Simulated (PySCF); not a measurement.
HClO (SMILES OCl), singlet, geometry from GFN2-xTB; HF/aug-cc-pVDZ, IEF-PCM(dichloromethane) in PySCF.

PySCF was given this input:
```python
from pyscf import gto, scf, solvent

mol = gto.Mole()
mol.atom = '''
    O    -0.008741    1.098296    0.016436
    H    -0.944582    1.335065    0.004393
    Cl    0.059677   -0.595379   -0.007993
'''
mol.basis = 'aug-cc-pvdz'
mol.charge = 0
mol.spin = 0
mol.verbose = 4
mol.build()

mf = scf.RHF(mol)
mf = mf.PCM()
mf.with_solvent.method = 'IEF-PCM'
mf.with_solvent.eps = 8.93
mf.kernel()
mf.analyze()
```

It wrote (shortened):

```
PySCF version 2.14.0

[INPUT] verbose = 4
[INPUT] num. atoms = 3
[INPUT] num. electrons = 26
[INPUT] charge = 0
[INPUT] spin (= nelec alpha-beta = 2S) = 0
[INPUT] symmetry False subgroup None
[INPUT] Mole.unit = angstrom
[INPUT] Symbol           X                Y                Z      unit          X                Y                Z       unit  Magmom
[INPUT]  1 O     -0.008741000000   1.098296000000   0.016436000000 AA   -0.016518096055   2.075478643705   0.031059538583 Bohr   0.0
[INPUT]  2 H     -0.944582000000   1.335065000000   0.004393000000 AA   -1.785001282194   2.522907208492   0.008301566865 Bohr   0.0
[INPUT]  3 Cl     0.059677000000  -0.595379000000  -0.007993000000 AA    0.112773185936  -1.125103250317  -0.015104580914 Bohr   0.0

nuclear repulsion = 50.9724203010458
number of shells = 21
number of NR pGTOs = 96
number of NR cGTOs = 59
basis = aug-cc-pvdz
ecp = {}

******** <class 'pyscf.solvent._attach_solvent.PCMRHF'> ********
method = PCMRHF
initial guess = minao
damping factor = 0
level_shift factor = 0
DIIS = <class 'pyscf.scf.diis.CDIIS'>
diis_start_cycle = 1
diis_space = 8
diis_damp = 0
SCF conv_tol = 1e-09
SCF conv_tol_grad = None
SCF max_cycles = 50
direct_scf = True
direct_scf_tol = 1e-13
******** <class 'pyscf.solvent.pcm.PCM'> (In testing) ********

WARN: PCM is an experimental feature. It is still in testing.
Features and APIs may be changed in the future.

lebedev_order = 29 (302 grids per sphere)
eps = 8.93
frozen = False
Set gradient conv threshold to 3.16228e-05
Initial guess from minao.
PCM E_diel = -9.8477110536051e-05
Solvent Energy = -9.8477110536051e-05
init E= -534.892539758221
  HOMO = -0.342046775500466  LUMO = -0.0905346123370707  gap/eV = 6.84399
PCM E_diel = -0.00904341549257863
Solvent Energy = -0.00904341549257863
cycle= 1 E= -534.873382835902  delta_E= 0.0192  |g|= 0.284  |ddm|= 1.63
  HOMO = -0.453616926562023  LUMO = 0.039475061270049  gap/eV = 13.41772
PCM E_diel = -0.00699457423046433
Solvent Energy = -0.00699457423046433
cycle= 2 E= -534.892018558623  delta_E= -0.0186  |g|= 0.0702  |ddm|= 0.287
  HOMO = -0.443485640483282  LUMO = 0.0418288649512384  gap/eV = 13.20608
PCM E_diel = -0.00718804113006609
Solvent Energy = -0.00718804113006609
cycle= 3 E= -534.893230887705  delta_E= -0.00121  |g|= 0.0258  |ddm|= 0.0576
  HOMO = -0.444083278767229  LUMO = 0.0422792078619176  gap/eV = 13.23460
PCM E_diel = -0.00715572791905269
Solvent Energy = -0.00715572791905269
cycle= 4 E= -534.893408961111  delta_E= -0.000178  |g|= 0.00974  |ddm|= 0.0225
  HOMO = -0.445163342969424  LUMO = 0.0421727877412161  gap/eV = 13.26109
PCM E_diel = -0.0071826068534881
Solvent Energy = -0.0071826068534881
cycle= 5 E= -534.893441248511  delta_E= -3.23e-05  |g|= 0.00233  |ddm|= 0.00911
  HOMO = -0.444910234446157  LUMO = 0.0422045075963275  gap/eV = 13.25507
PCM E_diel = -0.00717999299052617
Solvent Energy = -0.00717999299052617
cycle= 6 E= -534.893444318415  delta_E= -3.07e-06  |g|= 0.000778  |ddm|= 0.00311
  HOMO = -0.445059061307344  LUMO = 0.0422000452368678  gap/eV = 13.25900
PCM E_diel = -0.0071801468966278
Solvent Energy = -0.0071801468966278
cycle= 7 E= -534.893444845437  delta_E= -5.27e-07  |g|= 0.000304  |ddm|= 0.00164
  HOMO = -0.445034668409197  LUMO = 0.0422065309616748  gap/eV = 13.25851
PCM E_diel = -0.00717790376648622
Solvent Energy = -0.00717790376648622
cycle= 8 E= -534.89344493705  delta_E= -9.16e-08  |g|= 7.26e-05  |ddm|= 0.000828
  HOMO = -0.445039775420756  LUMO = 0.0422073737969049  gap/eV = 13.25867
PCM E_diel = -0.00717740352593546
Solvent Energy = -0.00717740352593546
cycle= 9 E= -534.893444942744  delta_E= -5.69e-09  |g|= 1.89e-05  |ddm|= 0.000201
  HOMO = -0.445037787372438  LUMO = 0.0422076645123264  gap/eV = 13.25862
PCM E_diel = -0.00717731823558549
Solvent Energy = -0.00717731823558549
cycle= 10 E= -534.893444943214  delta_E= -4.7e-10  |g|= 7.1e-06  |ddm|= 5.43e-05
  HOMO = -0.445038374014089  LUMO = 0.0422075927382224  gap/eV = 13.25864
PCM E_diel = -0.00717733291879406
Solvent Energy = -0.00717733291879406
Extra cycle  E= -534.893444943268  delta_E= -5.42e-11  |g|= 4.27e-06  |ddm|= 1.33e-05
converged SCF energy = -534.893444943268
**** SCF Summaries ****
Total Energy =                        -534.893444943268378
Nuclear Repulsion Energy =              50.972420301045837
One-electron Energy =                 -840.289842728984240
Two-electron Energy =                  254.431154817588776
Two-electron Coulomb Energy =          290.519428488380242
DFT Exchange-Correlation Energy =      -36.088273670791466
HOMO-LUMO gap [eV] =                    13.258638087985238
**** MO energy ****
MO #1   energy= -104.893103368069  occ= 2
MO #2   energy= -20.648893246635   occ= 2
MO #3   energy= -10.6136809736725  occ= 2
MO #4   energy= -8.08178791254859  occ= 2
MO #5   energy= -8.07708633187005  occ= 2
MO #6   energy= -8.07689046773202  occ= 2
MO #7   energy= -1.41067716172894  occ= 2
MO #8   energy= -1.06507051375815  occ= 2
MO #9   energy= -0.718647465717239 occ= 2
MO #10  energy= -0.61038164726589  occ= 2
MO #11  energy= -0.600678284501348 occ= 2
MO #12  energy= -0.469351497002702 occ= 2
MO #13  energy= -0.445038374014089 occ= 2
MO #14  energy= 0.0422075927382224 occ= 0
MO #15  energy= 0.0710205057796411 occ= 0
MO #16  energy= 0.132897236050683  occ= 0
MO #17  energy= 0.136036150976734  occ= 0
MO #18  energy= 0.16964339651819   occ= 0
MO #19  energy= 0.188478554939096  occ= 0
MO #20  energy= 0.209306491714515  occ= 0
MO #21  energy= 0.225278750765666  occ= 0
 ** Mulliken pop on meta-lowdin orthogonal AOs  **
 ** Mulliken pop  **
 ** Mulliken atomic charges  **
charge of    0O =     -0.53454
charge of    1H =      0.38307
charge of    2Cl =      0.15147
Dipole moment(X, Y, Z, Debye): -1.93689,  0.38635, -0.02655
```
